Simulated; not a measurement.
Start from `C[SiH2][O][GeH2][CH3]` and change one atom or group to get `C[SiH2]O[SiH2]F`.

PBE0-D4/def2-TZVP geometries, multiplicity 1. Each molecule was computed in one conformer, which needn't be the lowest.

Scalar relativity is left out up to krypton.

```json
{"property": "size of the dipole moment (PBE/def2-TZVPP) / D", "`C[SiH2][O][GeH2][CH3]`": "1.94"}
{"property": "HOMO energy (PBE/def2-TZVPP) / eV", "`C[SiH2][O][GeH2][CH3]`": "-6.63"}
{"property": "HOMO–LUMO gap (ωB97M-V/def2-TZVPP) / eV", "`C[SiH2][O][GeH2][CH3]`": "12.47"}
{"property": "LUMO energy (PBE/def2-TZVPP) / eV", "`C[SiH2][O][GeH2][CH3]`": "-0.48"}
{"property": "LUMO energy (PBE0/def2-TZVPP) / eV", "`C[SiH2][O][GeH2][CH3]`": "0.41"}
{"property": "HOMO energy (PBE0/def2-TZVPP) / eV", "`C[SiH2][O][GeH2][CH3]`": "-8.03"}
```

Q: Give the same properties after the change, and the shifts. (Best estimate.)

A: Computed: 
| property | `C[SiH2]O[SiH2]F` | shift |
| --- | --- | --- |
| size of the dipole moment (PBE/def2-TZVPP) / D | 0.85 | -1.09 |
| HOMO energy (PBE/def2-TZVPP) / eV | -7.35 | -0.72 |
| HOMO–LUMO gap (ωB97M-V/def2-TZVPP) / eV | 13.13 | 0.66 |
| LUMO energy (PBE/def2-TZVPP) / eV | -0.48 | 0.00 |
| LUMO energy (PBE0/def2-TZVPP) / eV | 0.40 | -0.01 |
| HOMO energy (PBE0/def2-TZVPP) / eV | -8.76 | -0.73 |

Dipoles are sizes alone; their direction can turn.

Positive LUMOs are unbound, so they and the gaps depend on the basis.

Wall-clock times of runs on species here (12 to 15 atoms): PBE0-D4/def2-TZVPP single point (2 runs), 6 s each on 2 to 4 threads, plus one NVIDIA H100 GPU for one of the runs; PBE0-D4/def2-TZVP vibrational analysis, 4.7 min on 4 threads. They ran on AMD EPYC 7R13 or Arm Neoverse N1. The hosts and some GPUs were shared, so the times are rough. The program was a development build.
